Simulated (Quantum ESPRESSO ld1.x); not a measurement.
The numbers below are computed, except where a source is named.
Rh3+, 42 electrons, occupied as [Kr] 4d6. Code: ld1.x of Quantum ESPRESSO 7.5. Model: Dirac Kohn-Sham, revPBE, spin-unpolarised, spherical densities, point nucleus; open shells are shared between the two j in proportion to 2j + 1.

Normalised radial functions P(r) = r R(r) (large component), r in bohr:

```
   r/bohr * 4s1/2, o 4p1/2, + 4d5/2 (the largest magnitude, 1.18, reaches the edge; | marks zero, & curves that meet)
 0.001452                             &*
 0.002166                             & *
 0.003206                             &  *
 0.004783                             &  *
 0.007136                             +o   *
  0.01056                             +o   *
  0.01575                             + o   *
   0.0235                             +   o*
  0.03478                             + *   o
  0.05189                          *  |+      o
  0.07741                    *        |  +     o
   0.1146                    *        |    o+
   0.1709                        o    |*       +
    0.255                o            |         +   *
   0.3773                    o        |     +   *
   0.5629                 *     +     |         o
   0.8397  *        +                 |                        o
    1.243        + *                  |                    o
    1.854               +       *     |       o
    2.766                        +   *|o
    4.093                            +&
```

4s1/2: eigenvalue -118.42 eV, 3 radial nodes at r = 0.0411, 0.165, 0.465 bohr, <r> = 0.973 bohr, 90 % of the charge inside 1.41 bohr. 4p1/2: eigenvalue -88.731 eV, 2 radial nodes at r = 0.144, 0.464 bohr, <r> = 1.05 bohr, 90 % of the charge inside 1.54 bohr. 4d5/2: eigenvalue -39.234 eV, 1 radial node at r = 0.465 bohr, <r> = 1.37 bohr, 90 % of the charge inside 2.12 bohr.

The run behind this needed 0.7 s (wall time) on one thread (processor not recorded).
